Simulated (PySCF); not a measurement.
H$_{2}$Zn (SMILES [ZnH2]), singlet, geometry from GFN2-xTB (such geometries of metal compounds can be far from the true shape); BHANDHLYP/6-31G run with PySCF.

Starting point, a job that works:

Here is a job for PySCF.
```python
from pyscf import gto, scf, dft

mol = gto.Mole()
mol.atom = '''
    Zn    0.000000    0.000000    0.000000
    H    -0.000000   -0.000000   -1.499255
    H     0.000000    0.000000    1.499255
'''
mol.basis = '6-31g'
mol.charge = 0
mol.spin = 0
mol.verbose = 3
mol.build()

mf = dft.RKS(mol)
mf.xc = 'bhandhlyp'
mf.kernel()
```

It converges to -1780.17417 Eh.

Edit:
```diff
 mf = dft.RKS(mol)
-mf.xc = 'bhandhlyp'
+mf.xc = '0.5*HF + 0.5*B88 + LYP'
 mf.kernel()
```

What happens when this is run?

The text has no comma between exchange and correlation. The run stops with an error: `KeyError: "LibXCFunctional: name 'LYP' not found."`.

Edit:
```diff
 mf = dft.RKS(mol)
-mf.xc = 'bhandhlyp'
+mf.xc = '0.5*HF + B88, LYP'
 mf.kernel()
```

What happens when this is run?

The exchange weights add up to more than one. The run ends without an error, but with the wrong result: -1815.67451 Eh against -1780.17417 Eh for the correct input (-35.50 Eh). Signs: functional in use 0.5*HF + B88, LYP in place of bhandhlyp.
